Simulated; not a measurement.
Po VI, 79 electrons, occupied as [Xe] 4f14 5d10 6s1. Method: scalar-relativistic Kohn-Sham, r2SCAN, spin-polarised, spherical densities, finite nucleus; open shells are filled with parallel spins first (spin-orbit coupling, left out, can overturn this in heavy ions); meta-GGA in the generalised Kohn-Sham scheme; Fermi nuclear charge, rms radius 5.5628 fm; computed with a radial shooting solver on a logarithmic mesh with Libxc functionals.

Normalised radial functions P(r) = r R(r), r in bohr:

r,5d up,5d down
0.0006883,0.0000,0.0000
0.0007949,0.0000,0.0000
0.0009254,0.0000,0.0000
0.001069,0.0000,0.0000
0.001234,0.0000,0.0000
0.001425,0.0000,0.0000
0.001646,0.0001,0.0001
0.001916,0.0001,0.0001
0.002213,0.0001,0.0001
0.002556,0.0002,0.0002
0.002952,0.0002,0.0002
0.003409,0.0004,0.0004
0.003937,0.0005,0.0005
0.004583,0.0008,0.0008
0.005293,0.0012,0.0012
0.006113,0.0017,0.0017
0.00706,0.0025,0.0025
0.008153,0.0036,0.0036
0.009492,0.0053,0.0054
0.01096,0.0077,0.0078
0.01266,0.0111,0.0112
0.01462,0.0159,0.0160
0.01688,0.0225,0.0227
0.01966,0.0323,0.0326
0.0227,0.0450,0.0454
0.02622,0.0620,0.0626
0.03028,0.0842,0.0849
0.03497,0.1125,0.1134
0.04071,0.1495,0.1507
0.04701,0.1911,0.1927
0.05429,0.2378,0.2399
0.0627,0.2865,0.2889
0.07242,0.3318,0.3346
0.08363,0.3659,0.3690
0.09736,0.3787,0.3819
0.1124,0.3573,0.3603
0.1299,0.2933,0.2957
0.15,0.1817,0.1832
0.1732,0.0267,0.0268
0.2016,-0.1666,-0.1681
0.2329,-0.3481,-0.3512
0.2689,-0.4900,-0.4942
0.3106,-0.5534,-0.5581
0.3587,-0.5100,-0.5142
0.4176,-0.3391,-0.3417
0.4822,-0.0772,-0.0774
0.5569,0.2416,0.2442
0.6432,0.5639,0.5694
0.7428,0.8334,0.8411
0.8647,1.0136,1.0224
0.9987,1.0660,1.0738
1.153,1.0105,1.0149
1.332,0.8733,0.8723
1.538,0.6909,0.6840
1.777,0.4991,0.4884
2.068,0.3183,0.3067
2.388,0.1854,0.1758
2.758,0.0951,0.0886
3.186,0.0422,0.0386
3.679,0.0158,0.0142
4.283,0.0045,0.0040
4.946,0.0011,0.0010
5.713,0.0002,0.0002

5d up: eigenvalue -88.107 eV, 2 radial nodes at r = 0.177, 0.500 bohr, <r> = 1.15 bohr, 90 % of the charge inside 1.70 bohr. 5d down: eigenvalue -87.589 eV, 2 radial nodes at r = 0.177, 0.500 bohr, <r> = 1.14 bohr, 90 % of the charge inside 1.68 bohr.

The calculation behind this needed 0.29 s of wall time on one thread (processor not recorded).
